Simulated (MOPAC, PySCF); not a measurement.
closo-1,12-C2B10H12, neutral singlet in the gas phase. The geometry has D5d symmetry (within 0.05 Å) and had no frequency check at the DFT level, so a distortion to lower symmetry isn't ruled out.

Cartesian coordinates (Å):
```xyz
24

C     -0.7249     1.1659     0.6563
B      0.5331     1.5450    -0.4166
B     -0.5331    -1.5450     0.4166
B      1.0195    -0.9044     0.9937
B     -1.0195     0.9044    -0.9937
B      0.8552     0.8446     1.1833
B     -0.4984    -0.2288     1.5950
C      0.7249    -1.1659    -0.6563
B     -0.8552    -0.8446    -1.1833
B      0.4984     0.2288    -1.5950
B      1.6570     0.1918    -0.2496
B     -1.6570    -0.1918     0.2496
H     -1.2442     2.0011     1.1264
H      0.8292     2.6820    -0.6403
H     -0.8292    -2.6820     0.6403
H      1.7660    -1.6114     1.6049
H     -1.7660     1.6114    -1.6049
H      1.3675     1.5113     2.0339
H     -0.8950    -0.2829     2.7222
H      1.2442    -2.0012    -1.1265
H     -1.3675    -1.5114    -2.0339
H      0.8950     0.2829    -2.7222
H      2.8317     0.2211    -0.4733
H     -2.8317    -0.2211     0.4733
```
Charge 0, multiplicity 1.

All levels are single points at this geometry (PBE0-D3(BJ)/def2-SVP); Pople sets use spherical d functions. Orbital energies aren't observables, and empty levels follow the basis.

B3LYP/6-31G* in PySCF gives gap (eV) = 8.69.

Estimate the gap (eV) from each of these levels: CAM-B3LYP-D3(BJ)/def2-SVP in PySCF; PBE-D3(BJ)/def2-SVP in PySCF; PBE0-D3(BJ)/def2-SVP in PySCF; HF/6-31G* in PySCF; AM1 in MOPAC; PM3 in MOPAC; PM6 in MOPAC; PM7 in MOPAC.


| level | gap (eV) |
|---|---|
| CAM-B3LYP-D3(BJ)/def2-SVP in PySCF | 11.34 |
| PBE-D3(BJ)/def2-SVP in PySCF | 6.88 |
| PBE0-D3(BJ)/def2-SVP in PySCF | 9.05 |
| HF/6-31G* in PySCF | 14.80 |
| AM1 in MOPAC | 10.06 |
| PM3 in MOPAC | 11.42 |
| PM6 in MOPAC | 9.14 |
| PM7 in MOPAC | 8.55 |
